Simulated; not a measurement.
Reactions of BH5O2SSi, SMILES `BO[SiH](O)S`.

Computed with an electronic-structure code on PBE0-D4/def2-TZVP structures; ΔE is electronic, products minus reactants. CCSD(T)/CBS is the MP2 limit (def2-TZVPP, def2-QZVPP) plus CCSD(T) − MP2 in def2-TZVPP, frozen cores. This one scheme is used for every species, atoms too. For atomizations the MP2-based limit and the directly extrapolated one differ by several kJ/mol either way, and by 10 to 25 for some Ge, Se and Sn compounds, so smaller differences from it don't rank the levels. Functionals use def2-TZVPP. Open shells (•) are unrestricted, without spin–orbit coupling. Spin–orbit coupling would lower the free atoms: a little for B, O, S, Si. Elements past krypton have def2 core potentials. For I outer-core shells are correlated without core-valence functions, so the limit isn't a true one: a few kJ/mol of doubt a bond, and 10 to 20 or more in all where bonds break to atoms. Each species was taken in one conformer, which may not be the lowest.

```json
{"reaction": "`BO[SiH](O)S` + H₂ → `BO[SiH2]S` + H₂O", "B2PLYP (kJ/mol)": "88"}
{"reaction": "`BO[SiH](O)S` + H₂S → `O[SiH](S)S` + `BO`", "B2PLYP (kJ/mol)": "39"}
{"reaction": "`BO[SiH](O)S` + H–F → `BO[SiH](O)F` + H₂S", "B2PLYP (kJ/mol)": "-103"}
{"reaction": "`BO[SiH](O)S` + `[OH][AlH][CH2]S` → `B[O][AlH][CH2]S` + `O[SiH](O)S`", "B2PLYP (kJ/mol)": "-7"}
{"reaction": "`BO[SiH](O)S` + HI → `O[SiH](S)I` + `BO`", "B2PLYP (kJ/mol)": "15"}
{"reaction": "`BO[SiH](O)S` + `CN[SiH2]N` → `BN[SiH2]NC` + `O[SiH](O)S`", "B2PLYP (kJ/mol)": "-6"}
{"reaction": "`BO[SiH](O)S` → B• + 5 H• + 2 O• + S• + Si•", "B2PLYP (kJ/mol)": "3696"}
{"reaction": "`BO[SiH](O)S` + `[SiH3]S` → `BS[SiH3]` + `O[SiH](O)S`", "B2PLYP (kJ/mol)": "44"}
{"reaction": "`BO[SiH](O)S` + CH₃SH → `BSC` + `O[SiH](O)S`", "B2PLYP (kJ/mol)": "29"}
{"reaction": "`BO[SiH](O)S` + H₂O → `O[SiH](O)S` + `BO`", "B2PLYP (kJ/mol)": "-12"}
```

Q: Give the CCSD(T)/CBS values in the same order. (An estimate is asked.)

A: Computed: 88, 37, -94, -5, 9, -8, 3746, 40, 26, -6 kJ/mol.

Largest T1 diagnostic: 0.014, for `BS[SiH3]`.

Wall-clock times of runs on species here (2 to 14 atoms): PBE0-D4/def2-TZVPP single point (20 runs), 0.05 to 4.5 s each; CCSD(T)/def2-QZVPP single point (7 runs), 0.15 to 37 s each; MP2/def2-QZVPP single point (13 runs), 5.5 to 32 s each; PBE0-D4/def2-TZVP relaxation (20 runs), 0.15 s to 1.7 min each; CCSD(T)/def2-TZVPP single point (20 runs), 0.1 s to 4.5 min each; PBE0-D4/def2-TZVP vibrational analysis (18 runs), 0.15 s to 2.5 min each. They ran on 2 to 4 threads of various AMD EPYC, Arm Neoverse and Intel Xeon processors (where recorded). Some hosts were shared, so the times are rough. The program was a development build.
